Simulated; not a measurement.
A set of 12 reactions (ligand exchange), with CCSD(T)/CBS values in kJ/mol:

```
                                                                                 reaction      ΔE
                                   `[CH3][GaH][CH]=O` + `OCO` → `[CH3][GaH][O]CO` + `C=O`  -102.6
                                            `CB[SiH3]` + `N=CCl` → `[SiH3]/N=C/Cl` + `BC`   -63.0
                    `N[SiH2][NH][GeH2][NH2]` + H₂Se → `N[SiH2][SeH]` + `[NH2][GeH2][NH2]`     5.6
                                  `B[CH2][GeH2][Cl]` + `CCN` → `BNCC` + `[CH3][GeH2][Cl]`  -140.0
                   `O[SiH2][AlH][F]` + `CO[SiH](O)O` → `CO[SiH](O)O[SiH2]O` + `[F][AlH2]`  -145.3
                         `[BH2][AlH][SiH3]` + `[AlH2][SH]` → `[AlH2][S][AlH][SiH3]` + BH₃  -156.5
                        `BS[SiH2]BC` + `OB[SiH2][AlH2]` → `BOB[SiH2][AlH2]` + `CB[SiH2]S`   -19.3
`C[Si]1([SiH3])[BH][AlH]1` + `[NH2][Mg][OH]` → `[NH2][Mg][O][SiH3]` + `C[SiH]1[BH][AlH]1`   -71.6
                                        `C=[C](F)[InH2]` + `OBF` → `FB[O][InH2]` + `C=CF`   -81.2
                                         `N[SiH](Cl)[GeH3]` + HCl → `N[SiH](Cl)Cl` + GeH₄   -88.5
                           `[SiH3]C[AsH][SiH3]` + `C#CN` → `C#CN[SiH3]` + `[SiH3]C[AsH2]`   -23.2
                       `C[N]([GeH3])[SiH2]O` + `O=C[SeH]` → `O=C[Se][GeH3]` + `CN[SiH2]O`   -58.2
```

Computed with an electronic-structure code on PBE0-D4/def2-TZVP structures; ΔE is electronic, products minus reactants. CBS: MP2 limit from def2 TZ/QZ plus the TZ coupled-cluster correction, frozen cores. This one scheme is used for every species. DFT in def2-TZVPP. B3LYP here is the variant with VWN-RPA as its local correlation; programs differ in this. Elements past krypton have def2 core potentials. For As, Ga, Ge, In, Mg, Se outer-core shells are correlated without core-valence functions, which leaves a few kJ/mol of doubt a bond. Scalar relativity is left out up to krypton. Each species was taken in one conformer, which may not be the lowest. Close contacts that the SMILES don't draw, and that count in the energies: O···Ga 2.20 Å in `[CH3][GaH][O]CO`; H···Al 2.01 Å in `[AlH2][S][AlH][SiH3]`; H···Al 1.90 Å in `C[Si]1([SiH3])[BH][AlH]1`.

**Question.** Give the mean, mean absolute and largest difference (level minus CCSD(T)/CBS, kJ/mol) for: PBE0-D4, B3LYP-D4, B2PLYP, PBE, r2SCAN, B3LYP, HF/def2-TZVPP, MP2/def2-TZVPP, CCSD/def2-TZVPP, HF/def2-QZVPP, SCS-MP2/def2-QZVPP, HF/CBS(def2), MP2/CBS(def2), CCSD/CBS(def2). (Best estimate.)

**Answer.** Computed: 
| level | mean | mean absolute | largest |
| --- | --- | --- | --- |
| PBE0-D4 | 6.1 | 8.5 | 22.1 |
| B3LYP-D4 | 0.1 | 4.0 | -9.6 |
| B2PLYP | -1.8 | 4.5 | 9.9 |
| PBE | 9.6 | 13.7 | 35.2 |
| r2SCAN | 0.5 | 3.8 | 9.4 |
| B3LYP | 0.4 | 8.2 | 23.4 |
| HF/def2-TZVPP | -8.4 | 13.1 | -36.9 |
| MP2/def2-TZVPP | -3.2 | 5.9 | -10.7 |
| CCSD/def2-TZVPP | 0.4 | 3.9 | 10.3 |
| HF/def2-QZVPP | -9.2 | 13.8 | -39.5 |
| SCS-MP2/def2-QZVPP | -4.8 | 5.6 | -12.9 |
| HF/CBS(def2) | -9.3 | 13.9 | -39.8 |
| MP2/CBS(def2) | -4.3 | 4.9 | -15.3 |
| CCSD/CBS(def2) | -0.7 | 2.1 | -5.9 |

The largest T1 diagnostic in the set is 0.017, for `BOB[SiH2][AlH2]` (customary mark 0.02).

CCSD(T)/CBS is a level of theory with its own doubt, and the functionals carry their triple-zeta basis error, so these figures describe this set and don't rank the functionals.

Wall-clock times of runs on species here (2 to 15 atoms): PBE0-D4/def2-TZVPP single point (48 runs), 0.2 to 8.5 s each on 2 to 4 threads, plus one NVIDIA H100 GPU for 3 of the runs; B3LYP-D4/def2-TZVPP single point (48 runs), 0.25 to 13 s each on 2 to 4 threads, plus one NVIDIA H100 GPU for 3 of the runs; CCSD(T)/def2-QZVPP single point (11 runs), 0.95 s to 2.9 min each on 2 to 4 threads, plus one NVIDIA H100 GPU for 2 of the runs; PBE0-D4/def2-TZVP relaxation (48 runs), 0.65 s to 4.2 min each on 2 to 4 threads, plus one NVIDIA H100 GPU for 3 of the runs; CCSD(T)/def2-TZVPP single point (48 runs), 0.25 s to 10 min each on 2 to 4 threads, plus one NVIDIA H100 GPU for 4 of the runs; PBE0-D4/def2-TZVP vibrational analysis (40 runs), 1.5 s to 11 min each on 2 to 4 threads. They ran on various AMD EPYC, Arm Neoverse and Intel Xeon processors (where recorded). Some hosts and some GPUs were shared with other jobs. The program was a development build.
